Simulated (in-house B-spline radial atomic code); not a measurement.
Ionisation energies along the 63-electron series, configuration [Kr] 4d10 4f14 5s2 5p1, as differences of self-consistent energies. NIST's values go from ground level to ground level; the uncertainty of those that are theory runs from under 0.1 % in few-electron ions to several per cent in heavy many-electron ones. Computed with an all-electron radial atomic-structure program (B-spline basis): non-relativistic Hartree-Fock, average of the configuration, point nuclei.

For ions that NIST doesn't list, the configuration is carried over from the isoelectronic series.

This level leaves out relativity, spin-orbit splitting included, which matters for heavy ions.

```tsv
ion	configuration after	ionisation energy (eV)	IE/(q+1)² (eV)	-ε less Coulomb ΔSCF (eV)
Rg48+	[Kr] 4d10 4f14 5s2	1955.2	0.81431	0.33622
Cn49+	[Kr] 4d10 4f14 5s2	?	?	?
Fl51+	[Kr] 4d10 4f14 5s2	2163.2	0.80001	0.33892
Mc52+	[Kr] 4d10 4f14 5s2	2234.8	0.79559	0.33981
Lv53+	[Kr] 4d10 4f14 5s2	?	?	?
Ts54+	[Kr] 4d10 4f14 5s2	2381.2	0.78718	0.34155
Og55+	[Kr] 4d10 4f14 5s2	2456.1	0.78319	0.3424
```

(1) Fill in the row of Cn49+.

(2) Fill in the row of Lv53+.

## Answers

(1) ionisation energy (eV): 2023.4; IE/(q+1)² (eV): 0.80937; -ε less Coulomb ΔSCF (eV): 0.33713.

(2) ionisation energy (eV): 2307.5; IE/(q+1)² (eV): 0.79131; -ε less Coulomb ΔSCF (eV): 0.34068.

Time and hardware: 14 timed runs behind this took 0.06 to 0.12 s of wall time each (median 0.09 s), on one thread (processor not recorded).
